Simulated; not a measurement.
Reaction (hydrogenolysis of the As–B bond): `B[AsH]C[SiH3]` + H₂ → `[SiH3]C[AsH2]` + BH₃

Isolated molecules relaxed with PBE0-D4/def2-TZVP; ΔE leaves out vibrations. CCSD(T)/CBS adds triple-zeta CCSD(T) − MP2 to the extrapolated MP2 energy (def2 sets, frozen cores). This one scheme is used for every species. Functionals use def2-TZVPP. For As outer-core shells are correlated without core-valence functions, which leaves a few kJ/mol of doubt a bond. Scalar relativity is left out up to krypton. Each species was taken in one conformer, which may not be the lowest.

```csv
species,r2SCAN-D4 energy (Eh)
`B[AsH]C[SiH3]`,-2593.05590
H₂,-1.17130
`[SiH3]C[AsH2]`,-2567.63347
BH₃,-26.58650
```

Work out ΔE.

ΔE = (-2567.63347) + (-26.58650) − (-2593.05590) − (-1.17130) = 0.00723 Eh = +19.0 kJ/mol. CCSD(T)/CBS gives +13.4 kJ/mol.

Largest T1 diagnostic among the species: 0.014.

The D4 term adds +9.1 kJ/mol with B3LYP and +5.0 kJ/mol with PBE0; it sums over pairs of atoms, weighted by their polarisabilities, and B3LYP, whose exchange is more repulsive, gets the larger term. From PBE to PBE0 (25 % exact exchange), in def2-TZVPP and without D4, ΔE moves by −7.2 kJ/mol.

B3LYP here is the variant with VWN-RPA as its local correlation; programs differ in this.

Wall times of runs on species here (2 to 12 atoms): PBE0-D4/def2-TZVPP single point (4 runs), 0.05 to 5.5 s each; CCSD(T)/def2-TZVPP single point (4 runs), 0.1 s to 2.7 min each. They ran on 2 to 4 threads of Arm Neoverse V1 or Arm Neoverse V2 (where recorded). Some hosts were shared, so the times are rough. The program was a development build.
